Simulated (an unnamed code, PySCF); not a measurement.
Stretching the Al1–H2 bond in AlClH2 (SMILES [AlH2][Cl]) (multiplicity 1 held, fragments rigid). Energies count from the point at 1.569 Å.
Geometry at that point (charge 0, multiplicity 1):
```xyz
4

Al    -0.0049    -0.3511    -1.0144
H     -1.3925    -0.4549    -1.7398
H      1.3762    -0.7220    -1.6606
Cl     0.0047     0.3377     0.9757
```

```json
[
 {"level": "R-HF/3-21G", "energy at R = 5.022 Å (kcal/mol)": "166.43", "cost": "-"},
 {"level": "U-HF/cc-pV(T+d)Z", "energy at R = 5.022 Å (kcal/mol)": "67.88", "cost": "-"},
 {"level": "R-r2SCAN/cc-pV(T+d)Z", "energy at R = 5.022 Å (kcal/mol)": "117.19", "cost": "×2"},
 {"level": "U-B3LYP/6-31G*", "energy at R = 5.022 Å (kcal/mol)": "85.56", "cost": "-"},
 {"level": "U-B3LYP/cc-pV(T+d)Z", "energy at R = 5.022 Å (kcal/mol)": "86.00", "cost": "-"},
 {"level": "R-MP2/cc-pV(T+d)Z", "energy at R = 5.022 Å (kcal/mol)": "118.86", "cost": "-"},
 {"level": "U-MP2/cc-pV(T+d)Z", "energy at R = 5.022 Å (kcal/mol)": "83.88", "cost": "-"},
 {"level": "R-SCS-MP2/cc-pV(T+d)Z", "energy at R = 5.022 Å (kcal/mol)": "112.13", "cost": "-"},
 {"level": "U-SCS-MP2/cc-pV(T+d)Z", "energy at R = 5.022 Å (kcal/mol)": "87.21", "cost": "-"},
 {"level": "U-CCSD/cc-pV(T+d)Z", "energy at R = 5.022 Å (kcal/mol)": "87.03", "cost": "-"},
 {"level": "R-CCSD(T)/cc-pV(T+d)Z", "energy at R = 5.022 Å (kcal/mol)": "78.55", "cost": "×4"},
 {"level": "U-CCSD(T)/cc-pV(T+d)Z", "energy at R = 5.022 Å (kcal/mol)": "86.98", "cost": "-"},
 {"level": "FIC-NEVPT4(SD) on CASSCF(2,2)/cc-pV(T+d)Z", "energy at R = 5.022 Å (kcal/mol)": "86.50", "cost": "-"},
 {"level": "FIC-MRCISD+Q on CASSCF(2,2)/cc-pV(T+d)Z", "energy at R = 5.022 Å (kcal/mol)": "87.14", "cost": "-"}
]
```

The rows run from 67.88 (U-HF/cc-pV(T+d)Z) to 166.43 kcal/mol (R-HF/3-21G). The R-CCSD(T) value of 78.55 kcal/mol, well below U-CCSD(T) (86.98) and FIC-MRCISD+Q (87.14), is a failure of coupled cluster on a closed-shell reference at so long a bond, not the bond's true energy.

Restricted levels (R-, RO-) in cc, def2 and unpolarised 6-31G sets keep to the state of the molecule at rest. U- levels take the lowest unrestricted solution at each point, which mixes spins at long bonds. Active spaces are followed from a long bond inwards. Curves can end on different states.

Cores are frozen in the correlated methods. Rows in 3-21G, 6-31G* carry no dispersion term and start afresh at each structure (6-31G* with six Cartesian d functions).

Doubts at one or more of the structures used: a restricted determinant that unrestricted orbitals would lower (R-HF/3-21G, R-r2SCAN/cc-pV(T+d)Z, R-MP2/cc-pV(T+d)Z, R-SCS-MP2/cc-pV(T+d)Z, R-CCSD(T)/cc-pV(T+d)Z); a spin-contaminated determinant (U-HF/cc-pV(T+d)Z, U-B3LYP/6-31G*, U-B3LYP/cc-pV(T+d)Z, U-MP2/cc-pV(T+d)Z, U-SCS-MP2/cc-pV(T+d)Z, U-CCSD/cc-pV(T+d)Z, U-CCSD(T)/cc-pV(T+d)Z); other coupled-cluster roots lie near (R-CCSD(T)/cc-pV(T+d)Z); T1 above 0.05 (R-CCSD(T)/cc-pV(T+d)Z).

Codes used: unnamed code (Gaussian orbitals); PySCF for 3-21G rows, 6-31G* rows. Values without a source in brackets are computed.

Costs are rough ratios of core time to R-PBE/cc-pV(T+d)Z (about 2.4 s over the structures, on one shared machine); a dash marks a level with no comparable run of its own.

The unnamed code is an electronic-structure program.
